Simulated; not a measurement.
The numbers below are computed, except where a source is named.
Neutral seaborgium inside a hard spherical wall (all orbitals vanish at R), configuration held at [Rn] 5f14 6d4 7s2 and not refilled when levels cross. Level of theory: scalar-relativistic Kohn-Sham, r2SCAN, spin-polarised, spherical densities, finite nucleus; open shells are filled with parallel spins first (spin-orbit coupling, left out, can overturn this in heavy ions); meta-GGA in the generalised Kohn-Sham scheme; Fermi nuclear charge, rms radius 5.97 fm (estimated from 0.836 A^(1/3) + 0.57 fm) (a radial shooting solver on a logarithmic mesh with Libxc functionals). Eigenvalues in eV for spin up, with the zero of energy where the potential of the charges vanishes at infinity; a dash marks a level that is unbound or too diffuse for the functional's potential to be trusted. A positive occupied level is held by the wall or, in an anion where self-interaction has pushed it up, behind a barrier. The pressure on the wall is -dE/dV.

R (bohr)  E (hartree)  kinetic (hartree)    e(6p)    e(5f)   e(7s)   e(6d)  e(7p, empty)  e(7d, empty)  pressure (GPa)
free      -40459.5381          51261.593  -41.997  -30.084  -7.859  -4.674        -1.125             -               0
15        -40459.5381          51261.593  -41.997  -30.084  -7.859  -4.673        -1.119         1.584        < 0.0001
8         -40459.5346          51261.629  -41.809  -29.892  -7.716  -4.509        -0.575         5.697           0.164
5         -40459.3713          51262.626  -38.844  -26.722  -4.862  -1.803         5.269        20.276            20.6
4         -40458.8881          51264.929  -34.688  -22.044   1.021   2.641        15.641        38.840             134
2         -40436.5763          51355.329   23.630   37.044  150.33  84.283        216.94        294.40           32200
1.5       -40371.2288          51590.965   145.58   123.70  440.70  245.54        559.74        678.10          276000

Run times: 7 timed runs behind this took 0.39 to 0.48 s of wall time each (median 0.43 s), on one thread (processor not recorded).
